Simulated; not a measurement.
Results of a calculation; reference values are marked as such.
Neutral livermorium, configuration [Rn] 5f14 6d10 7s1.5 7p4.5 (fractional occupations, a model configuration).

Level of theory: Dirac Kohn-Sham, BLYP, spin-unpolarised, spherical densities, finite nucleus; open shells fill j = l - 1/2 first; Fermi nuclear charge, rms radius 6.12 fm (estimated from 0.836 A^(1/3) + 0.57 fm) (a radial shooting solver on a logarithmic mesh with Libxc functionals).

Energy parts (eV):
total: -1421551.71
kinetic: 2120232.41
electron-nucleus: -4020263.21
Hartree: 499129.26
exchange-correlation: -20650.16

Orbitals (lengths in bohr, moments of r in powers of bohr; <r^-3> diverges for s and p1/2):
\begin{tabular}{lrrrrr}
orbital & occ. & eigenvalue (eV) & <r^-3> & <r^4> & <1/r> \\ \hline
1s1/2 & 2 & -210994.7 & - & 4.950e-08 & 204.4 \\
2s1/2 & 2 & -43653.29 & - & 5.759e-06 & 55.60 \\
2p1/2 & 2 & -42727.91 & - & 2.895e-06 & 57.03 \\
2p3/2 & 4 & -29406.78 & 85130 & 9.977e-06 & 30.00 \\
3s1/2 & 2 & -11801.31 & - & 0.0002101 & 19.23 \\
3p1/2 & 2 & -11309.03 & - & 0.0001660 & 19.46 \\
3p3/2 & 4 & -8067.841 & 23560 & 0.0004036 & 12.29 \\
3d3/2 & 4 & -7258.412 & 4280 & 0.0002406 & 12.19 \\
3d5/2 & 6 & -6731.830 & 2751 & 0.0002987 & 11.21 \\
4s1/2 & 2 & -3437.812 & - & 0.003929 & 8.117 \\
4p1/2 & 2 & -3187.455 & - & 0.003720 & 8.098 \\
4p3/2 & 4 & -2252.961 & 7028 & 0.007928 & 5.671 \\
4d3/2 & 4 & -1855.916 & 1258 & 0.007401 & 5.504 \\
4d5/2 & 6 & -1711.418 & 777.0 & 0.008813 & 5.154 \\
4f5/2 & 6 & -1191.860 & 213.9 & 0.006997 & 4.946 \\
4f7/2 & 8 & -1148.845 & 192.1 & 0.007585 & 4.816 \\
5s1/2 & 2 & -929.3560 & - & 0.05538 & 3.753 \\
5p1/2 & 2 & -813.8710 & - & 0.05920 & 3.669 \\
5p3/2 & 4 & -539.1054 & 2062 & 0.1239 & 2.730 \\
5d3/2 & 4 & -368.9733 & 337.8 & 0.1580 & 2.532 \\
5d5/2 & 6 & -331.1596 & 204.1 & 0.1891 & 2.387 \\
5f5/2 & 6 & -128.0654 & 43.79 & 0.3491 & 2.045 \\
5f7/2 & 8 & -119.5348 & 38.69 & 0.3837 & 1.991 \\
6s1/2 & 2 & -188.3029 & - & 0.8748 & 1.701 \\
6p1/2 & 2 & -144.1562 & - & 1.107 & 1.598 \\
6p3/2 & 4 & -81.4016 & 443.0 & 2.689 & 1.197 \\
6d3/2 & 4 & -28.9874 & 51.74 & 6.954 & 0.9602 \\
6d5/2 & 6 & -23.4009 & 29.44 & 9.284 & 0.8922 \\
7s1/2 & 1.5 & -20.8378 & - & 28.25 & 0.6649 \\
7p1/2 & 2 & -10.3417 & - & 62.54 & 0.5540 \\
7p3/2 & 2.5 & -3.9374 & 35.71 & 299.1 & 0.3735 \\
\end{tabular}

The highest occupied level is 7p3/2 at -3.937 eV. Summed over all electrons, <r^2> = 98.30 bohr^2, which gives a Langevin (diamagnetic) susceptibility term of -77.9 x 10^-6 cm^3/mol. The electron density at the nucleus is 5.053e+07 e/bohr^3.

Run on one thread of a shared host, so times are rough (Arm Neoverse N1): 0.28 s of CPU time, 0.28 s wall, 15 iterations on 2440 mesh points.
